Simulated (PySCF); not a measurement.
Screening by computed properties: pick the candidate that meets the target.

Each SMILES stands for a single optimised conformer of the isolated species, non-relativistic unless stated; the electronic structure was computed with PySCF and density fitting.

Dipoles, sizes and rotational constants follow the conformer. The torsions of the flexible species, by atom-mapped SMILES:
- `[O:1]=[C:2]([Cl:3])[C@@H:4]1[CH2:5][C@H:6]1[C:7](=[O:8])[Cl:9]`: O1–C2–C4–C5 34°, C5–C6–C7–O8 -147°
- `[CH3:1][N:2]([CH3:3])[SiH2:4][SH:5]`: C1–N2–Si4–S5 -172°, H–S5–Si4–N2 166°
- `[CH2:1]=[C:2]([C:3](=[O:4])[OH:5])[C:6]([Cl:7])([Cl:8])[Cl:9]`: C1–C2–C3–O4 180°, C1–C2–C6–Cl7 120°, H–O5–C3–C2 180°

Question: Wanted: dipole moment between 2 D and 3 D (B3LYP/def2-SVPD) and lowest triplet excitation (Tamm–Dancoff) above 4.2 eV (TDA B3LYP/def2-SVPD), at GFN2-xTB geometries. Which candidate meets both?
A. `C=C(C(=O)O)C(Cl)(Cl)Cl`
B. `Cc1pccnc1C#N`
C. `O=C(Cl)[C@@H]1C[C@H]1C(=O)Cl`
D. `S[SiH2]N(C)C`

Answer: C. Computed values:
```csv
species,dipole moment,lowest triplet excitation (Tamm–Dancoff)
S[SiH2]N(C)C,1.55 D,5.18 eV
O=C(Cl)[C@@H]1C[C@H]1C(=O)Cl,2.35 D,4.43 eV
C=C(C(=O)O)C(Cl)(Cl)Cl,3.36 D,3.89 eV
Cc1pccnc1C#N,4.54 D,3.27 eV
```

Question: Wanted: lowest singlet excitation below 4 eV (TDDFT B3LYP/def2-SVPD) and smallest rotational constant above 0.6 GHz (GFN2-xTB), at GFN2-xTB geometries. Which candidate meets both?
A. `Cc1pccnc1C#N`
B. `O=C(Cl)[C@@H]1C[C@H]1C(=O)Cl`
C. `C=C(C(=O)O)C(Cl)(Cl)Cl`
D. `S[SiH2]N(C)C`

Answer: A. Computed values:
```
                     species  lowest singlet excitation  smallest rotational constant
                Cc1pccnc1C#N                    3.83 eV                     0.849 GHz
      C=C(C(=O)O)C(Cl)(Cl)Cl                    4.52 eV                     0.741 GHz
O=C(Cl)[C@@H]1C[C@H]1C(=O)Cl                    4.90 eV                     0.543 GHz
                S[SiH2]N(C)C                    5.33 eV                     1.470 GHz
```

Question: Wanted: static isotropic polarisability above 95 au (B3LYP/def2-SVPD) and HOMO energy above -8 eV (B3LYP/def2-SVPD), at GFN2-xTB geometries. Which candidate meets both?
A. `C=C(C(=O)O)C(Cl)(Cl)Cl`
B. `O=C(Cl)[C@@H]1C[C@H]1C(=O)Cl`
C. `S[SiH2]N(C)C`
D. `Cc1pccnc1C#N`

Answer: D. Computed values:
```
                     species  static isotropic polarisability  HOMO energy
                S[SiH2]N(C)C                          82.2 au     -6.35 eV
O=C(Cl)[C@@H]1C[C@H]1C(=O)Cl                          92.7 au     -8.66 eV
      C=C(C(=O)O)C(Cl)(Cl)Cl                          96.6 au     -8.16 eV
                Cc1pccnc1C#N                         104.8 au     -7.85 eV
```

Run times: 4 timed runs behind this (TDDFT B3LYP/def2-SVPD; inputs of 12 to 14 atoms) took 53 to 90 s of wall time each, on one thread of various Arm Neoverse and Intel Xeon processors (where recorded). Some hosts were shared with other jobs.
